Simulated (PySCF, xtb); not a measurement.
CH3BCl2, SMILES ClB(C)Cl.

GFN2-xTB (xtb) at its own geometry gives an orbital gap of 4.49 eV and a dipole moment of 1.83 D.

Geometry optimised at ωB97X-D3(BJ)/def2-SVP.

Problem. What does CAM-B3LYP/def2-TZVPD (PySCF) give? (Estimate from the structure and the level; the computed values follow.)

Solution. gap 10.18 eV (levels -10.37 and -0.18 eV), dipole 1.45 D.
